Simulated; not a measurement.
Reactions of BF₂H₄NSi, SMILES `FB(F)N[SiH3]`.

Gas-phase electronic energies from the program, PBE0-D4/def2-TZVP geometries. CBS: MP2 limit from def2 TZ/QZ plus the TZ coupled-cluster correction, frozen cores. This one scheme is used for every species, atoms too. Functionals use def2-TZVPP. Open shells (•) are unrestricted, without spin–orbit coupling. Spin–orbit coupling would lower the free atoms: a little for B, F, Si. Bonds to Br, Se are less sure, by a few kJ/mol each and by 10 to 20 or more in all where they break to atoms, as the def2 sets lack core-valence functions. Scalar relativity is left out up to krypton. Each species was taken in one conformer, which may not be the lowest.

| reaction | r2SCAN-D4 (eV) |
| --- | --- |
| `FB(F)N[SiH3]` + `NC[SeH]` → `NC[Se][SiH3]` + `NB(F)F` | -0.32 |
| `FB(F)N[SiH3]` → B• + 2 F• + 4 H• + N• + Si• | 36.51 |
| `FB(F)N[SiH3]` + HCl → `FB(F)Cl` + `N[SiH3]` | 0.37 |
| `FB(F)N[SiH3]` + NH₃ → `NB(F)F` + `N[SiH3]` | 0.00 |
| `FB(F)N[SiH3]` → `BN[SiH](F)F` | -0.25 |
| `FB(F)N[SiH3]` + `N=C(O)CO` → `OC/C(O)=N\[SiH3]` + `NB(F)F` | -0.11 |
| `FB(F)N[SiH3]` + `CC(F)S` → `FC([SiH3])S` + `CNB(F)F` | 1.13 |
| `FB(F)N[SiH3]` → `F[B]F`• + `[NH][SiH3]`• | 5.93 |
| `FB(F)N[SiH3]` + H₂S → `FB(F)S` + `N[SiH3]` | 0.52 |
| `FB(F)N[SiH3]` + `O[Si]Br` → `[SiH3]O[Si]Br` + `NB(F)F` | -0.55 |

Q: Give the CCSD(T)/CBS values in the same order. (An estimate is asked.)

A: The calculation gave: -0.28, 36.45, 0.43, 0.03, -0.37, -0.05, 1.16, 6.31, 0.57, -0.57 eV.

Largest T1 diagnostic: 0.015, for `F[B]F`•.

Wall times of runs on species here (2 to 13 atoms): PBE0-D4/def2-TZVPP single point (20 runs), 0.2 to 9.6 s each on 2 to 4 threads, plus one NVIDIA H100 GPU for one of the runs; PBE0-D4/def2-TZVP vibrational analysis (18 runs), 1.5 s to 4.3 min each on 2 to 4 threads. They ran on various AMD EPYC, Arm Neoverse and Intel Xeon processors (where recorded). Some hosts and some GPUs were shared, and the program was a development build.
